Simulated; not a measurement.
Program: an electronic-structure code.

The input (input.yaml):

```yaml
crystal:
  periodic: [false, false, false]
  atoms:
    - { symbol: Ta, position_ang: [0.0, 0.0, 0.0] }
    - { symbol: "N", position_ang: [2.51, 0.0, 0.0] }
    - { symbol: H, position_ang: [3.04, -0.5118, 0.762] }
    - { symbol: H, position_ang: [3.04, 0.5118, -0.762] }
    - { symbol: Cl, position_ang: [0.0, 0.0, 2.47] }
    - { symbol: Cl, position_ang: [0.0, 0.0, -2.47] }
    - { symbol: Cl, position_ang: [-1.235, 2.139, 0.0] }
    - { symbol: Cl, position_ang: [-1.235, -2.139, 0.0] }
    - { symbol: Si, position_ang: [0.9018, -2.2972, 1.4454] }
    - { symbol: H, position_ang: [0.0835, -3.4515, 1.0858] }
    - { symbol: H, position_ang: [2.2969, -2.5672, 1.1102] }
    - { symbol: H, position_ang: [0.7861, -2.0472, 2.8792] }
    - { symbol: H, position_ang: [2.2155, -1.1676, 0.7347] }
basis:
  gaussian: { orbitals: def2-SVP }
hamiltonian:
  xc: hf
neb:
  order_check: false
  images: 7
  f_tol: 0.05
  max_iterations: 8
  final_atoms:
    - { symbol: Ta, position: [0.0, 0.0, 0.0] }
    - { symbol: "N", position: [2.51, 0.0, 0.0] }
    - { symbol: H, position: [3.04, -0.5118, 0.762] }
    - { symbol: H, position: [3.04, 0.5118, -0.762] }
    - { symbol: Cl, position: [0.0, 0.0, 2.47] }
    - { symbol: Cl, position: [0.0, 0.0, -2.47] }
    - { symbol: Cl, position: [-1.235, 2.139, 0.0] }
    - { symbol: Cl, position: [-1.235, -2.139, 0.0] }
    - { symbol: Si, position: [0.9018, -2.2972, 1.4454] }
    - { symbol: H, position: [0.0835, -3.4515, 1.0858] }
    - { symbol: H, position: [2.2969, -2.5672, 1.1102] }
    - { symbol: H, position: [0.7861, -2.0472, 2.8792] }
    - { symbol: H, position: [2.2155, -1.1676, 0.7347] }
  initial_path: idpp
```

Command:

```bash
$ dft run input.yaml --threads 4 --pin off --max-ram 5120MiB --backend cpu --events-out ev --progress --plain --runs-dir out
```

**Question.** What does the program answer?

**Answer.** The program refused the input.

```
Error: 13 input errors — fix all and re-run
  1. invalid value for `neb.final_atoms`: atom 0 takes position alone, and under basis.gaussian position_ang alone
  2. invalid value for `neb.final_atoms`: atom 1 takes position alone, and under basis.gaussian position_ang alone
  3. invalid value for `neb.final_atoms`: atom 2 takes position alone, and under basis.gaussian position_ang alone
  4. invalid value for `neb.final_atoms`: atom 3 takes position alone, and under basis.gaussian position_ang alone
  5. invalid value for `neb.final_atoms`: atom 4 takes position alone, and under basis.gaussian position_ang alone
  6. invalid value for `neb.final_atoms`: atom 5 takes position alone, and under basis.gaussian position_ang alone
  7. invalid value for `neb.final_atoms`: atom 6 takes position alone, and under basis.gaussian position_ang alone
  8. invalid value for `neb.final_atoms`: atom 7 takes position alone, and under basis.gaussian position_ang alone
  9. invalid value for `neb.final_atoms`: atom 8 takes position alone, and under basis.gaussian position_ang alone
 10. invalid value for `neb.final_atoms`: atom 9 takes position alone, and under basis.gaussian position_ang alone
 11. invalid value for `neb.final_atoms`: atom 10 takes position alone, and under basis.gaussian position_ang alone
 12. invalid value for `neb.final_atoms`: atom 11 takes position alone, and under basis.gaussian position_ang alone
 13. invalid value for `neb.final_atoms`: atom 12 takes position alone, and under basis.gaussian position_ang alone
```

A run of the calculation behind this (13 atoms in its input) lasted 0.03 s of wall time on 4 threads of Arm Neoverse V1. The host was shared, so the time is rough. The program was a development build.
